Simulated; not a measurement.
Minus the highest occupied eigenvalue as an estimate of the ionisation energy, Rn20+ to Rn39+. The LB94 potential has the -1/r tail that LDA and GGA lack but no energy functional. All-electron calculation, scalar-relativistic Kohn-Sham, LB94 model potential, spin-polarised, spherical densities, finite nucleus; open shells are filled with parallel spins first (spin-orbit coupling, left out, can overturn this in heavy ions); Fermi nuclear charge, rms radius 5.6915 fm. Program: a radial shooting solver on a logarithmic mesh with Libxc functionals.

| species | configuration | HOMO | -e(HOMO) (eV) | <r> (bohr) | IE, NIST (eV) | kind |
|---|---|---|---|---|---|---|
| Rn20+ | [Kr] 4d10 4f14 5s2 5p4 | 5p down | 547.88 | 0.783 | 550 | theory |
| Rn21+ | [Kr] 4d10 4f14 5s2 5p3 | 5p up | 578.70 | 0.779 | 580 | theory |
| Rn22+ | [Kr] 4d10 4f14 5s2 5p2 | 5p up | 608.60 | 0.771 | 640 | theory |
| Rn23+ | [Kr] 4d10 4f14 5s2 5p1 | 5p up | 639.03 | 0.763 | 680 | theory |
| Rn24+ | [Kr] 4d10 4f14 5s2 | 5s | 760.27 | 0.699 | 760 | theory |
| Rn25+ | [Kr] 4d10 4f14 5s1 | 5s up | 794.18 | 0.694 | 800 | theory |
| Rn26+ | [Kr] 4d10 4f14 | 4f | 900.41 | 0.388 | 850 | theory |
| Rn27+ | [Kr] 4d10 4f13 | 4f down | 954.44 | 0.383 | 920 | theory |
| Rn28+ | [Kr] 4d10 4f12 | 4f down | 1009.6 | 0.378 | 980 | theory |
| Rn29+ | [Kr] 4d10 4f11 | 4f down | 1065.8 | 0.373 | 1050 | theory |
| Rn30+ | [Kr] 4d10 4f10 | 4f down | 1123.1 | 0.369 | 1110 | theory |
| Rn31+ | [Kr] 4d10 4f9 | 4f down | 1181.5 | 0.364 | 1180 | theory |
| Rn32+ | [Kr] 4d10 4f8 | 4f down | 1240.9 | 0.360 | 1250 | theory |
| Rn33+ | [Kr] 4d10 4f7 | 4f up | 1312.0 | 0.355 | 1310 | theory |
| Rn34+ | [Kr] 4d10 4f6 | 4f up | 1374.0 | 0.351 | 1390 | theory |
| Rn35+ | [Kr] 4d10 4f5 | 4f up | 1437.1 | 0.347 | 1460 | theory |
| Rn36+ | [Kr] 4d10 4f4 | 4f up | 1501.1 | 0.343 | 1520 | theory |
| Rn37+ | [Kr] 4d10 4f3 | 4f up | 1566.2 | 0.340 | 1590 | theory |
| Rn38+ | [Kr] 4d10 4f2 | 4f up | 1632.2 | 0.336 | 1660 | theory |
| Rn39+ | [Kr] 4d10 4f1 | 4f up | 1699.2 | 0.332 | 1720 | theory |

Reference values: NIST Atomic Spectra Database (exp. = measured, semi-emp. = semi-empirical, theory = theoretical value adopted there). Open shells are spherical and high-spin; term and fine-structure splittings are not resolved. Spin-orbit splitting is averaged out at the scalar-relativistic level.

Timing: 20 timed runs behind this took 0.35 to 0.47 s of wall time each (median 0.4 s), on one thread (processor not recorded).
